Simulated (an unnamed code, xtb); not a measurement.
One start, two levels: C3H12Si2 (intended: SMILES CC[Si@H](C)[SiH3]), every atom displaced at random, sigma 0.10 A.

```xyz
17

C     -1.8224    -0.6165     1.0521
C     -0.1401    -0.9600     1.0339
Si     0.3569    -0.3058    -0.4284
C      2.1262    -0.3375    -0.6387
Si    -0.1944     2.0813    -0.7318
H     -2.3182     0.1700     0.9478
H     -2.2490    -1.3484     1.9985
H     -2.4595    -1.3938     0.2823
H      0.1425    -0.3837     1.9786
H      0.1431    -1.8515     1.1285
H     -0.3551    -0.7125    -1.7463
H      2.6392     0.0550    -0.0525
H      2.4327    -0.1962    -1.5964
H      2.2927    -1.4422    -0.5968
H     -1.4561     2.1545    -0.7938
H      0.5452     2.6940     0.2291
H      0.3165     2.3934    -2.0662
```
Charge 0, spin multiplicity 1.

With GFN2-xTB as run in xtb the first stationary point (minimum) lies 149.8 kcal/mol below the start; the intended bonds are there; point group C1.

Question: What does PBE0/def2-TZVP, restricted (unnamed code) give from the same start?

Answer: The same connectivity: the first stationary point (minimum) lies 145.5 kcal/mol below the start; the intended bonds are there; point group C1.
Distances (Å): C1–C2 1.526, C1–H6 1.093, C1–H7 1.093, C1–H8 1.093, C2–Si3 1.886, C2–H9 1.096, C2–H10 1.097, Si3–C4 1.879, Si3–Si5 2.349, Si3–H11 1.495, C4–H12 1.093, C4–H13 1.092, C4–H14 1.093, Si5–H15 1.490 (the first ones only); angles (°): C2–C1–H6 111.6, C2–C1–H7 111.6, C2–C1–H8 111.4, H6–C1–H7 107.4, H6–C1–H8 107.2, H7–C1–H8 107.5, C1–C2–Si3 114.7, C1–C2–H9 110.4, C1–C2–H10 110.2, Si3–C2–H9 108.2, Si3–C2–H10 107.2, H9–C2–H10 105.8, C2–Si3–C4 110.9, C2–Si3–Si5 111.2 (the first ones only).  Bonds are judged by distance (1.2 times the sum of covalent radii, 1.32 for bridging hydrogen, 1.5 where pieces are held stiffly; atoms across a flat four-ring of two O, N, S or halogen bridges, and doubly bridged s-block atoms, are not joined).
